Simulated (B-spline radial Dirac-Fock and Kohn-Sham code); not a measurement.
**Run log: Hs⁵⁺**

ΔSCF core binding energies without Breit or QED terms, calculated with a B-spline atomic structure program.

Input (task.json):

```json
{"items": [{"Z": 108, "q": 5, "cfg": [[1, 0, 2], [2, 0, 2], [2, 1, 6], [3, 0, 2], [3, 1, 6], [3, 2, 10], [4, 0, 2], [4, 1, 6], [4, 2, 10], [4, 3, 14], [5, 0, 2], [5, 1, 6], [5, 2, 10], [5, 3, 14], [6, 0, 2], [6, 1, 6], [6, 2, 3]], "A": 269, "rrms": 5.9666, "do": "settings", "holes": ["K", "L3", "M5"],
  "settings": [{"rel": "dirac", "method": "hf", "nuc": "fermi", "radius_factor": 0.8, "rmax": 45.0, "h": 0.3, "order": 8, "points": 10, "c_factor": 1.0, "maxit": 60, "damp": 0.5, "ndamp": 3, "tol": 1e-08}]}]}
```

Command: `python xray2_run.py task.json out`

Ground-state iterations:

```
iter   energy (Ha)        error
   1   -42845.33327233  7.42e+00
   2   -42855.36538598  3.67e-01
   3   -42856.70504155  1.69e-01
   4   -42856.79655433  7.21e-02
   5   -42856.80890857  1.63e-02
   6   -42856.80989939  1.68e-03
   7   -42856.80991612  8.09e-04
   8   -42856.80992509  9.00e-05
   9   -42856.80992516  2.29e-06
  10   -42856.80992516  4.65e-07
```

The ground state converged in 10 iterations, with total energy -42856.80993 Ha, virial ratio 1.72660 and highest orbital energy -61.19 eV. ΔSCF binding energies: K (1s) 174658.4 eV, L3 (2p3/2) 25155.7 eV, M5 (3d5/2) 5658.7 eV.
